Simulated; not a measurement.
```yaml
crystal:
  periodic: [false, false, false]
  atoms:
    - {symbol: Ge, position_ang: [-0.179882, -0.127016, 0.759894]}
    - {symbol: C, position_ang: [-0.781180, -0.384689, 2.539094]}
    - {symbol: C, position_ang: [-0.542236, -1.558386, 3.144384]}
    - {symbol: H, position_ang: [-1.319597, 0.425490, 3.043331]}
    - {symbol: H, position_ang: [-0.004901, -2.377283, 2.653516]}
    - {symbol: H, position_ang: [-0.883550, -1.736644, 4.170525]}
    - {symbol: O, position_ang: [1.473709, 0.652185, 0.661198]}
    - {symbol: C, position_ang: [1.959682, 1.325353, -0.471133]}
    - {symbol: C, position_ang: [3.394554, 0.958305, -0.759404]}
    - {symbol: H, position_ang: [1.269117, 1.201847, -1.331482]}
    - {symbol: H, position_ang: [1.884951, 2.412833, -0.217994]}
    - {symbol: H, position_ang: [3.769294, 1.557810, -1.601606]}
    - {symbol: H, position_ang: [4.033177, 1.143363, 0.116647]}
    - {symbol: H, position_ang: [3.469959, -0.108533, -1.022000]}
    - {symbol: O, position_ang: [-1.110771, 0.549235, -0.552924]}
    - {symbol: C, position_ang: [-2.308951, 1.337727, -0.360876]}
    - {symbol: C, position_ang: [-1.998272, 2.682680, 0.255126]}
    - {symbol: H, position_ang: [-2.739630, 1.450237, -1.366883]}
    - {symbol: H, position_ang: [-3.032620, 0.768917, 0.250056]}
    - {symbol: H, position_ang: [-2.916875, 3.281708, 0.351718]}
    - {symbol: H, position_ang: [-1.570309, 2.577912, 1.268162]}
    - {symbol: H, position_ang: [-1.288925, 3.247743, -0.368579]}
    - {symbol: O, position_ang: [0.530584, -1.654426, 0.104860]}
    - {symbol: C, position_ang: [0.534654, -1.978134, -1.274684]}
    - {symbol: C, position_ang: [-0.681426, -2.857257, -1.587564]}
    - {symbol: H, position_ang: [0.476706, -1.060380, -1.890228]}
    - {symbol: H, position_ang: [1.472727, -2.516867, -1.477748]}
    - {symbol: H, position_ang: [-0.622316, -3.151677, -2.646848]}
    - {symbol: H, position_ang: [-0.672115, -3.761664, -0.963579]}
    - {symbol: H, position_ang: [-1.615589, -2.300388, -1.424991]}
basis:
  gaussian: {orbitals: def2-TZVP, initial_orbitals: start.molden}
total_charge: 1
magnetization: {spin_polarized: true, initial_magnetization: 1}
hamiltonian: {xc: pbe0, dispersion: d4}
scf: {omitted_lower_state_checks: [starts]}
output: {orbitals: {seedname: orbitals}}
```

The file start.molden holds the orbitals of an earlier run on this structure, at another level or in another basis.

```sh
$ dft run in.yaml --threads 4 --pin off --events-out ev --progress --plain --max-ram 6963MiB
```

Q: Does this run fit into the memory that it is given?

A: No. It has 497 basis functions, and the program plans for 8 GiB where 7 GiB are given.

The PBE0-D4/def2-TZVP single point behind this (30 atoms in its input) lasted 9 s of wall time on 4 threads of Arm Neoverse V2. The host was shared, and the program was a development build.
